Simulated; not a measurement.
The silicon ion Si+, 13 electrons, occupied as [Ne] 3s2 3p1.

All-electron calculation, scalar-relativistic Kohn-Sham, PBE, spin-polarised, spherical densities, point nucleus; open shells are filled with parallel spins first. Program: a radial shooting solver on a logarithmic mesh with Libxc functionals.

Energy parts (hartree):
| part | energy |
|---|---|
| total | -289.56242 |
| kinetic | 290.30044 |
| electron-nucleus | -687.02445 |
| Hartree | 127.59074 |
| exchange-correlation | -20.42916 |

Orbitals (lengths in bohr, moments of r in powers of bohr; r(90%) holds 90 % of the orbital's charge):
orbital  occ.  eigenvalue (hartree)   <1/r>  r(90%)
1s up       1             -65.98702   13.64   0.199
1s down     1             -65.98363   13.64   0.199
2s up       1              -5.47523   2.580   0.895
2s down     1              -5.47138   2.580   0.895
2p up       3              -3.86159   2.462   0.903
2p down     3              -3.85651   2.461   0.903
3s up       1              -0.71672  0.6575    3.09
3s down     1              -0.67592  0.6618    3.10
3p up       1              -0.44521  0.5454    3.75
3p down     0              -0.40472  0.5424    3.83

The highest occupied level is 3p up at -12.115 eV. Spin moment in Bohr magnetons: 1. The density falls to 0.001 e/bohr^3 at r = 3.92 bohr. For comparison, the ionisation energy in NIST's Atomic Spectra Database is 16.346 eV (measured). In exact Kohn-Sham theory the highest level is minus the ionisation energy, but local and semilocal functionals leave it too shallow, through self-interaction and a potential that decays too fast; potentials with the right tail come closer. Summed over all electrons, <r^2> = 19.72 bohr^2, which gives a Langevin (diamagnetic) susceptibility term of -15.6 x 10^-6 cm^3/mol.

Run time: the calculation behind this took 0.08 s of wall time on one thread (processor not recorded).
